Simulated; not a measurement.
`[CH3][InH]/[CH]=C\F` + H₂O → `O/C=C\F` + `[CH3][InH2]`  (formal hydrolysis of a C–In bond)

Calculated with an electronic-structure code (gas phase, PBE0-D4/def2-TZVP geometries, no zero-point term in ΔE). CCSD(T)/CBS is the MP2 limit (def2-TZVPP, def2-QZVPP) plus CCSD(T) − MP2 in def2-TZVPP, frozen cores. This one scheme is used for every species. Double bonds are as drawn, so ΔE can hold a change between cis and trans. DFT in def2-TZVPP. Elements past krypton have def2 core potentials. For In outer-core shells are correlated without core-valence functions, which leaves a few kJ/mol of doubt a bond. One conformer a species, not always the lowest.

```tsv
level	ΔE (kcal/mol)	difference from CCSD(T)/CBS
B97M-V	13.1	-7.0
r2SCAN0-D4	15.9	-4.2
ωB97M-V	16.5	-3.6
revPBE	14.3	-5.8
r2SCAN	15.1	-5.0
CCSD/def2-SVP	13.2	-6.9
HF/def2-TZVPP	13.9	-6.2
CCSD/def2-TZVPP	18.5	-1.6
CCSD(T)/def2-TZVPP	19.1	-1.0
SCS-MP2/def2-QZVPP	20.5	0.4
CCSD(T)/CBS	20.1	0
```

Largest T1 diagnostic among the species: 0.013.

Leaving LDA and LC-ωPBE aside and taking each functional with its dispersion term where it has one, the values, not all of them listed here, spread over 4.6 kcal/mol, from B97M-V to PBE-QIDH. LDA lies −2.2 kcal/mol from PBE without D4. At CCSD(T), def2-SVP lies −6.8 kcal/mol from the extrapolated value and def2-TZVPP −1.0 kcal/mol. The D4 term adds +1.3 kcal/mol with B3LYP and +0.8 kcal/mol with PBE0; it sums over pairs of atoms, weighted by their polarisabilities, and B3LYP, whose exchange is more repulsive, gets the larger term.

B3LYP here is the variant with VWN-RPA as its local correlation; programs differ in this.

CCSD(T)/CBS has its own doubt, a few kJ/mol and more with outer-core shells, so smaller differences from it don't rank the levels.

Wall-clock times of runs on species here (3 to 11 atoms): CCSD(T)/def2-QZVPP single point, 1.4 s on 2 threads; LC-wPBE/def2-TZVPP single point (3 runs), 1.9 to 3.7 s each on 2 to 4 threads; MP2/def2-QZVPP single point (3 runs), 12 to 27 s each on 2 to 4 threads; PBE0-D4/def2-TZVP vibrational analysis (4 runs), 0.8 s to 3.4 min each on 2 to 4 threads. The processor was Arm Neoverse V1 (where recorded). Some hosts were shared, and the program was a development build.
